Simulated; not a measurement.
Born–Oppenheimer molecular dynamics of BFH$_{5}$NOS (10 atoms, charge 0, multiplicity 1). It starts at the highest image of a converged band, a first-order saddle point between two minima.

Computed with RKS PBE/6-31G*.

```yaml
ensemble: NVE (velocity Verlet)
time_step: 0.5 fs
steps_asked: 200
starting_velocities_drawn_for: 100 K
seed: 11994
```

Frames 5 fs apart, positions in Å, forces in eV/Å.

Velocities at 20.0 fs (Å/ps):

```
B 0.65 -6.05 4.41
N -0.32 -2.49 -0.93
H -2.81 0.47 -1.70
H 17.63 -7.03 4.56
F 0.20 -0.84 -0.08
O -0.56 -1.16 -2.73
H 2.01 1.08 4.70
S -0.60 2.83 0.18
H 7.18 3.51 12.94
H -2.12 45.44 -15.47
```

```xyz
10
Properties=species:S:1:pos:R:3:forces:R:3 time_fs=20.0 energy_less_start_eV=-0.110 T=207
B -0.034 -0.116 0.196 0.23 -0.78 1.46
N -0.013 0.065 1.714 0.47 -0.98 -0.24
H -0.783 -0.315 2.257 -0.33 -0.18 0.05
H 0.876 -0.252 2.149 -0.48 0.19 -0.38
F 1.192 -0.280 -0.306 0.45 0.10 -0.42
O -1.089 -0.523 -0.573 -0.30 0.39 -0.10
H -1.943 -0.128 -0.313 0.06 -0.14 0.10
S -0.208 2.550 0.442 0.01 1.44 -0.92
H -1.550 2.719 0.541 -0.10 0.02 0.08
H -0.113 1.660 1.511 -0.01 -0.05 0.37
10
Properties=species:S:1:pos:R:3:forces:R:3 time_fs=25.0 energy_less_start_eV=-0.229 T=322
B -0.029 -0.155 0.232 -0.02 -0.88 0.35
N -0.010 0.042 1.708 -1.19 -0.82 -0.45
H -0.807 -0.326 2.245 0.31 0.02 -0.14
H 0.863 -0.254 2.114 0.56 -0.24 0.36
F 1.195 -0.284 -0.309 0.18 0.09 -0.20
O -1.093 -0.526 -0.586 0.40 0.55 0.49
H -1.932 -0.140 -0.278 -0.12 -0.11 0.08
S -0.211 2.571 0.437 -0.18 1.66 -1.20
H -1.544 2.745 0.612 -0.10 0.12 -0.04
H -0.113 1.829 1.549 0.18 -0.40 0.74
10
Properties=species:S:1:pos:R:3:forces:R:3 time_fs=30.0 energy_less_start_eV=-0.277 T=368
B -0.023 -0.215 0.275 0.04 -0.61 -1.60
N -0.018 0.005 1.698 0.85 -0.91 0.75
H -0.802 -0.351 2.228 -0.23 -0.21 0.35
H 0.895 -0.281 2.122 -0.90 0.24 -0.22
F 1.201 -0.286 -0.314 -0.26 -0.01 0.20
O -1.092 -0.519 -0.592 0.52 0.54 1.06
H -1.936 -0.183 -0.228 0.07 -0.18 -0.04
S -0.215 2.604 0.425 -0.41 0.47 1.08
H -1.553 2.796 0.673 0.30 0.08 -0.18
H -0.079 1.934 1.698 0.02 0.59 -1.40
10
Properties=species:S:1:pos:R:3:forces:R:3 time_fs=35.0 energy_less_start_eV=-0.442 T=527
B -0.017 -0.286 0.286 0.20 0.01 -1.29
N -0.023 -0.047 1.697 -1.35 -0.73 0.31
H -0.808 -0.404 2.256 0.21 0.13 -0.16
H 0.842 -0.288 2.133 0.97 -0.18 0.57
F 1.204 -0.289 -0.317 -0.24 -0.16 0.22
O -1.083 -0.506 -0.583 0.32 0.12 0.63
H -1.936 -0.264 -0.179 -0.02 -0.09 0.05
S -0.222 2.641 0.419 -0.06 1.30 -1.48
H -1.519 2.869 0.698 -0.34 0.16 -0.03
H -0.031 2.136 1.611 0.31 -0.57 1.19
10
Properties=species:S:1:pos:R:3:forces:R:3 time_fs=40.0 energy_less_start_eV=-0.543 T=625
B -0.006 -0.358 0.272 0.41 0.76 0.61
N -0.038 -0.113 1.704 1.20 -0.91 0.41
H -0.804 -0.448 2.277 -0.29 -0.10 0.07
H 0.869 -0.299 2.203 -0.98 0.23 -0.61
F 1.204 -0.293 -0.318 0.19 -0.28 -0.05
O -1.070 -0.491 -0.565 -0.57 -0.30 -0.21
H -1.931 -0.367 -0.124 0.11 -0.05 0.03
S -0.230 2.687 0.405 -0.06 0.54 0.31
H -1.531 2.973 0.714 0.23 -0.02 0.04
H 0.070 2.260 1.684 -0.24 0.12 -0.59
10
Properties=species:S:1:pos:R:3:forces:R:3 time_fs=45.0 energy_less_start_eV=-0.557 T=638
B 0.013 -0.413 0.269 -0.04 1.09 1.41
N -0.044 -0.194 1.714 -1.10 -0.66 -0.99
H -0.834 -0.499 2.291 0.13 0.06 -0.24
H 0.809 -0.288 2.211 1.14 -0.16 0.65
F 1.206 -0.301 -0.319 0.60 -0.27 -0.21
O -1.065 -0.480 -0.549 -0.72 -0.54 -0.46
H -1.907 -0.482 -0.058 0.04 0.03 -0.01
S -0.237 2.738 0.391 0.27 0.27 0.60
H -1.508 3.077 0.739 0.07 -0.01 0.11
H 0.130 2.382 1.690 -0.39 0.19 -0.86
10
Properties=species:S:1:pos:R:3:forces:R:3 time_fs=50.0 energy_less_start_eV=-0.571 T=653
B 0.030 -0.445 0.293 -0.48 0.99 -0.05
N -0.055 -0.286 1.714 1.42 -0.42 0.61
H -0.863 -0.547 2.271 -0.02 -0.01 0.02
H 0.837 -0.294 2.268 -1.10 -0.11 -0.60
F 1.216 -0.312 -0.322 0.39 -0.22 0.06
O -1.069 -0.476 -0.539 -0.09 -0.63 0.18
H -1.874 -0.588 0.002 -0.09 0.10 -0.15
S -0.244 2.791 0.378 -0.35 0.64 -1.78
H -1.471 3.181 0.787 -0.18 0.08 0.05
H 0.132 2.527 1.590 0.51 -0.41 1.65
10
Properties=species:S:1:pos:R:3:forces:R:3 time_fs=55.0 energy_less_start_eV=-0.572 T=654
B 0.038 -0.455 0.316 -0.40 0.72 -1.43
N -0.053 -0.386 1.719 -0.74 -0.36 -0.18
H -0.892 -0.596 2.248 -0.08 0.04 0.03
H 0.760 -0.325 2.277 1.16 -0.04 0.82
F 1.230 -0.327 -0.325 -0.17 -0.14 0.46
O -1.076 -0.483 -0.527 0.33 -0.59 0.57
H -1.859 -0.671 0.027 -0.11 0.14 -0.22
S -0.253 2.849 0.358 0.17 0.07 1.70
H -1.458 3.297 0.841 0.26 -0.08 -0.21
H 0.197 2.612 1.702 -0.42 0.23 -1.53
10
Properties=species:S:1:pos:R:3:forces:R:3 time_fs=60.0 energy_less_start_eV=-0.672 T=750
B 0.038 -0.449 0.311 0.01 0.18 -0.53
N -0.052 -0.491 1.728 0.80 0.00 0.92
H -0.932 -0.634 2.231 0.35 0.12 -0.12
H 0.774 -0.380 2.356 -0.86 -0.24 -0.70
F 1.242 -0.342 -0.322 -0.47 0.04 0.48
O -1.077 -0.498 -0.508 0.25 -0.34 -0.03
H -1.872 -0.722 0.007 -0.10 0.11 -0.01
S -0.260 2.907 0.347 -0.24 0.22 -0.92
H -1.408 3.403 0.855 -0.26 0.12 -0.05
H 0.201 2.727 1.570 0.52 -0.21 0.96
10
Properties=species:S:1:pos:R:3:forces:R:3 time_fs=65.0 energy_less_start_eV=-0.682 T=759
B 0.038 -0.440 0.297 0.23 -0.56 1.32
N -0.043 -0.597 1.743 -0.27 0.11 -1.73
H -0.934 -0.653 2.208 -0.35 0.04 0.24
H 0.719 -0.472 2.370 0.87 0.07 0.52
F 1.249 -0.358 -0.313 -0.44 0.22 0.24
O -1.076 -0.517 -0.489 -0.20 -0.07 -0.71
H -1.899 -0.744 -0.021 0.15 0.12 0.12
S -0.269 2.967 0.331 0.08 0.06 0.31
H -1.397 3.527 0.852 0.08 -0.04 -0.02
H 0.293 2.811 1.573 -0.14 0.05 -0.29
10
Properties=species:S:1:pos:R:3:forces:R:3 time_fs=70.0 energy_less_start_eV=-0.628 T=707
B 0.042 -0.443 0.307 0.03 -1.07 1.16
N -0.035 -0.700 1.740 -0.06 0.52 0.09
H -0.955 -0.656 2.212 0.71 -0.01 -0.26
H 0.746 -0.569 2.409 -0.51 -0.08 -0.67
F 1.250 -0.370 -0.301 -0.34 0.33 0.16
O -1.076 -0.538 -0.480 0.12 0.22 -0.73
H -1.904 -0.739 -0.017 0.03 0.05 0.24
S -0.278 3.027 0.317 0.45 -0.06 0.93
H -1.374 3.646 0.846 0.19 -0.08 0.05
H 0.371 2.897 1.563 -0.62 0.18 -0.97
10
Properties=species:S:1:pos:R:3:forces:R:3 time_fs=75.0 energy_less_start_eV=-0.614 T=694
B 0.046 -0.468 0.341 -0.22 -1.14 -0.60
N -0.027 -0.795 1.731 0.27 0.34 -0.46
H -0.901 -0.664 2.198 -0.72 0.01 0.47
H 0.744 -0.672 2.366 0.51 0.06 0.16
F 1.246 -0.379 -0.287 -0.34 0.32 0.30
O -1.075 -0.556 -0.481 0.35 0.36 0.15
H -1.891 -0.719 0.031 0.13 0.04 -0.04
S -0.284 3.087 0.306 -0.76 -0.08 -1.87
H -1.319 3.753 0.856 -0.18 0.14 0.16
H 0.362 3.018 1.423 0.96 -0.04 1.73
```

Of the whole run (100 fs, mean temperature of the second half 723 K): The conserved energy stayed within 0.097 meV per atom of its start (net change 0.091 meV per atom), so the integration is sound. The kinetic energy rose, since the run started high on the potential surface and went downhill. It ends in pieces (BFH3NO + H2S), so much of that is their flight and rotation, not heat. A run of 0.1 ps of so small a system gives no equilibrium averages. The orbitals stay closed-shell, which can raise the energy where a bond breaks towards radicals; this wasn't checked here.

Run time: 4.6 min on 2 threads of Arm Neoverse V2, with other jobs on the host, peak memory 0.12 GiB.
